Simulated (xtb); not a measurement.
Pb(H)(NMe2) (C₂H₇NPb), SMILES C[N](C)[PbH] (connectivity only; charge and spin as stated), neutral, multiplicity 1. All values are semi-empirical tight-binding results from xtb (GFN2-xTB unless named), good for trends rather than for accurate numbers. Coordinates come from a GFN2-xTB optimisation.

Optimised geometry:

Bonded distances (Å): Pb1–H2 1.841, Pb1–N3 2.157, N3–C4 1.443, N3–C5 1.441, C4–H6 1.098, C4–H7 1.098, C4–H8 1.089, C5–H9 1.098, C5–H10 1.098, C5–H11 1.084. Bond angles (°): H2–Pb1–N3 95.4, Pb1–N3–C4 122.2, Pb1–N3–C5 127.5, C4–N3–C5 110.3, N3–C4–H6 111.1, N3–C4–H7 111.1, N3–C4–H8 110.4, H6–C4–H7 107.4, H6–C4–H8 108.4, H7–C4–H8 108.4, N3–C5–H9 111.1, N3–C5–H10 111.1, N3–C5–H11 109.1, H9–C5–H10 107.6, H9–C5–H11 109.0, H10–C5–H11 109.0.

For metal compounds this method's bond lengths and energies can be far off.

* **point group as xtb finds it**: Cs
* **orbital gap**: 2.45 eV
* **zero-point energy**: 53.0 kcal/mol
* **G − E(el) at 298.15 K (modified RRHO)**: 33.2 kcal/mol

Computed atomic charges and the Wiberg bond orders between heavy atoms:
charges (e) Pb1 0.39, H2 -0.22, N3 -0.29, C4 -0.02, C5 -0.03, H6 0.02, H7 0.02, H8 0.02, H9 0.02, H10 0.02, H11 0.05. Bond orders Pb1–N3 1.22, N3–C4 1.04, N3–C5 1.04.
